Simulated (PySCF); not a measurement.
# Spectroscopy problems

- PBE0/pcSseg-1 with gauge-including orbitals
- GFN2-xTB geometry
- program: PySCF 2.14.0 with density-fitted response routines
- averaged over atoms made equivalent by symmetry, fast rotation or ring inversion, in vacuum, a single conformation, non-relativistic Hamiltonian

δ = σ(ref) − σ, references computed at the same level: $^{1}$H (σref 31.72), $^{13}$C (σref 186.93) against TMS. Splittings of carbon signals by F and P are missing where no couplings were computed. Where no couplings were computed, multiplicities follow the n + 1 count of equivalent neighbours, and m marks all less simple cases (inequivalent or close neighbours, rings, F or P nearby). Shifts are as computed. Against solution values, carbons near 30 ppm lie about +3 ppm off and those near 130 ppm about +5 ppm. Of 1211 compounds with measured shifts, 218 miss one by over three times the rms of a fit or turn the order of signals round; such compounds aren't used in these exercises.

(1) C7H7OP. $^{1}$H NMR (600 MHz, computed): δ 3.15 (s, 1H), 2.73 (m, 3H), 2.68 (s, 3H). $^{13}$C{$^{1}$H} NMR (computed): δ 203.9 (C), 171.7 (C), 124.0 (C), 93.5 (CH), 82.1 (C), 21.4 (CH3), 17.2 (CH3). Give a structure.

(2) C7H7OP. $^{1}$H NMR (300 MHz, computed): δ 10.25 (m, 1H), 9.41 (m, 1H), 8.16 (m, 1H), 8.07 (m, 1H), 2.73 (s, 3H). $^{13}$C{$^{1}$H} NMR (computed): δ 197.3 (CH), 175.8 (C), 168.8 (CH), 145.2 (CH), 144.9 (C), 143.6 (CH), 26.2 (CH3). What is it?

Answers

(1) SMILES C(#C)C1=C(C)OC(C)=P1. 7 carbon signals for 7 carbons: no two carbons are equivalent. Carbon types of the structure: 4 × C, 1 × CH, 2 × CH3, which accounts for all hydrogens. δC 203.9, 171.7: substituted aromatic carbon next to the ring oxygen. δC 124.0: substituted aromatic carbon. δC 93.5: terminal alkyne carbon; the triple bond shields along its axis, which puts it between sp3 and sp2 carbons. δC 82.1: alkyne carbon; the triple bond shields along its axis, which puts it between sp3 and sp2 carbons.

This is the structure that produced the data.

(2) `Cc1ccpc(C=O)c1`. 7 carbon signals for 7 carbons: no two carbons are equivalent. Carbon types of the structure: 2 × C, 4 × CH, 1 × CH3, which accounts for all hydrogens. δC 197.3: aldehyde carbonyl carbon; the double bond to the heteroatom, with no lone-pair donor beside it, deshields it most. δC 175.8, 144.9: substituted aromatic carbon. δH 10.25: hydrogen on an aldehyde carbonyl carbon; the formyl region, downfield of aromatic protons. δH 9.41, 8.16, 8.07: hydrogen on an aromatic CH.

The shifts were computed for this structure.

Of two timed runs behind this (PBE0/pcSseg-1 NMR shielding; inputs of 16 atoms), the shorter needed 29 s of wall time and the longer 90 s, on one thread of Arm Neoverse V1 (where recorded). Some hosts were shared with other jobs.
